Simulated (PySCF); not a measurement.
Positional isomers: silole methyl+methyl+methyl+methyl. All species are isolated molecules in the gas phase. Strings in code marks are SMILES. All members: neutral, multiplicity 1. Level: ωB97X-D3(BJ)/def2-TZVP // B3LYP-D3(BJ)/def2-SVP (PySCF), beside PBE-D3(BJ)/def2-TZVP // B3LYP-D3(BJ)/def2-SVP (PySCF) at the same geometries. 

```tsv
species	HOMO–LUMO gap, PBE (eV)	HOMO–LUMO gap, ωB97X-D3(BJ) (eV)
`CC1=C(C)C(C)=C(C)[SiH2]1`	3.12	9.28
`CC1=CC=C(C)[Si]1(C)C`	3.12	withheld
`CC1=CC(C)=C(C)[Si@@H]1C`	3.14	9.33
`CC1=C[Si@@H](C)C(C)=C1C`	3.19	9.38
`CC1=C(C)[Si](C)(C)C=C1`	3.22	9.44
`CC1=C[Si](C)(C)C(C)=C1`	3.26	9.50
`CC1=C[Si](C)(C)C=C1C`	3.28	9.53
```

Fit y = a + b·x, y being the HOMO–LUMO gap at the first level, to the 6 complete rows by least squares, with x = the PBE value in eV. Give a, b and the rms residual, and predict the withheld value.

Means of the 6 rows: x̄ = 3.2017, ȳ = 9.41 eV. Σ(x − x̄)² = 0.020483 and Σ(x − x̄)(y − ȳ) = 0.0311, so b = 1.518 and a = ȳ − b·x̄ = 4.550 eV. The rms residual is 0.008 eV. At x = 3.12 the line gives 9.29 eV. The run for `CC1=CC=C(C)[Si]1(C)C` gave 9.32 eV, so the line is off by 0.03 eV, more than twice the rms residual.

Codes: PySCF.
